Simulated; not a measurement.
Harmonic frequencies (cm⁻¹) at PBE0-D4/def2-TZVP from the program: 54, 108, 128, 248, 368, 416, 551, 598, 655, 733, 884, 891, 929, 941, 1058, 1172, 1213, 1438, 1776, 2233, 2251, 2256, 3097, 3182.

Each molecule was computed in one conformer, which needn't be the lowest.

Which molecule is it?
A. `O=C([SiH3])CBr`
B. `N=C=N[SiH2][GaH2]`
C. `C[Si]1(Br)CO1`
D. `CB[SiH2]Cl`

A.

Wall-clock times of runs on species here: PBE0-D4/def2-TZVP vibrational analysis (4 runs), 2.1 to 3.3 min each. They ran on 2 to 4 threads of AMD EPYC 7R13 or Arm Neoverse V1, plus one NVIDIA H100 GPU for one of the runs. Shared hosts and GPUs; development build.
